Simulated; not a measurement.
Reactions of GaH$_{5}$O$_{3}$Si, SMILES `[OH][Ga]([OH])[O][SiH3]`.

Isolated molecules relaxed with PBE0-D4/def2-TZVP; ΔE leaves out vibrations. CCSD(T)/CBS adds triple-zeta CCSD(T) − MP2 to the extrapolated MP2 energy (def2 sets, frozen cores). This one scheme is used for every species. Functionals use def2-TZVPP. B3LYP here is the variant with VWN-RPA as its local correlation; programs differ in this. For Ga, Se outer-core shells are correlated without core-valence functions, which leaves a few kJ/mol of doubt a bond. Scalar relativity is left out up to krypton. One conformer a species, not always the lowest.

```json
{"reaction": "`[OH][Ga]([OH])[O][SiH3]` + `[F][Al]([F])[Cl]` → `[OH][Ga]([OH])[Cl]` + `[F][Al]([F])[O][SiH3]`", "CCSD(T)/CBS(def2) (kJ/mol)": "?"}
{"reaction": "`[OH][Ga]([OH])[O][SiH3]` + `C[Si](F)(F)Cl` → `F[Si](F)([SiH3])Cl` + `C[O][Ga]([OH])[OH]`", "CCSD(T)/CBS(def2) (kJ/mol)": "228"}
{"reaction": "`[OH][Ga]([OH])[O][SiH3]` + `F[SiH](F)[SeH]` → `[OH][Ga]([OH])[F]` + `F[SiH]([SeH])O[SiH3]`", "CCSD(T)/CBS(def2) (kJ/mol)": "10"}
{"reaction": "`[OH][Ga]([OH])[O][SiH3]` + `CC(C)=CF` → `C/C([SiH3])=C\\F` + `C[O][Ga]([OH])[OH]`", "CCSD(T)/CBS(def2) (kJ/mol)": "169"}
{"reaction": "`[OH][Ga]([OH])[O][SiH3]` + `N=C=C(O)F` → `OC(F)=C=N[SiH3]` + `[OH][Ga]([OH])[OH]`", "CCSD(T)/CBS(def2) (kJ/mol)": "50"}
{"reaction": "`[OH][Ga]([OH])[O][SiH3]` + `FC[SiH2]S` → `[OH][Ga]([OH])[CH2]F` + `[SiH3]O[SiH2]S`", "CCSD(T)/CBS(def2) (kJ/mol)": "?"}
{"reaction": "`[OH][Ga]([OH])[O][SiH3]` + `SCc1ccccc1` → `[OH][Ga]([SH])[O][SiH3]` + `OCc1ccccc1`", "CCSD(T)/CBS(def2) (kJ/mol)": "5"}
{"reaction": "`[OH][Ga]([OH])[O][SiH3]` + fluoromethane → `[OH][Ga]([OH])[CH2]F` + silanol", "CCSD(T)/CBS(def2) (kJ/mol)": "?"}
{"reaction": "`[OH][Ga]([OH])[O][SiH3]` + HCl → `[OH][Ga]([OH])[Cl]` + silanol", "CCSD(T)/CBS(def2) (kJ/mol)": "-42"}
{"reaction": "`[OH][Ga]([OH])[O][SiH3]` + `NC(O)(F)F` → `NC(F)(F)O[SiH3]` + `[OH][Ga]([OH])[OH]`", "CCSD(T)/CBS(def2) (kJ/mol)": "14"}
```

Fill in the missing values. (Estimate.)

Computed: `[OH][Ga]([OH])[O][SiH3]` + `[F][Al]([F])[Cl]` → `[OH][Ga]([OH])[Cl]` + `[F][Al]([F])[O][SiH3]`: -44.2 kJ/mol; `[OH][Ga]([OH])[O][SiH3]` + `FC[SiH2]S` → `[OH][Ga]([OH])[CH2]F` + `[SiH3]O[SiH2]S`: -45.1 kJ/mol; `[OH][Ga]([OH])[O][SiH3]` + fluoromethane → `[OH][Ga]([OH])[CH2]F` + silanol: +92.0 kJ/mol.

Largest T1 diagnostic: 0.014, for `[OH][Ga]([OH])[F]`.

Wall-clock times of runs on species here (2 to 16 atoms): PBE0-D4/def2-TZVPP single point (26 runs), 0.2 to 7.5 s each on 2 to 4 threads, plus one NVIDIA H100 GPU for 2 of the runs; PBE0-D4/def2-TZVP relaxation (26 runs), 0.65 s to 2.9 min each on 2 to 4 threads, plus one NVIDIA H100 GPU for 4 of the runs; CCSD(T)/def2-TZVPP single point (26 runs), 0.25 s to 4.7 min each on 2 to 4 threads, plus one NVIDIA H100 GPU for 5 of the runs; PBE0-D4/def2-TZVP vibrational analysis (19 runs), 1.5 s to 9 min each on 2 to 4 threads, plus one NVIDIA H100 GPU for 2 of the runs. They ran on various AMD EPYC, Arm Neoverse and Intel Xeon processors (where recorded). Some hosts and some GPUs were shared with other jobs. The program was a development build.
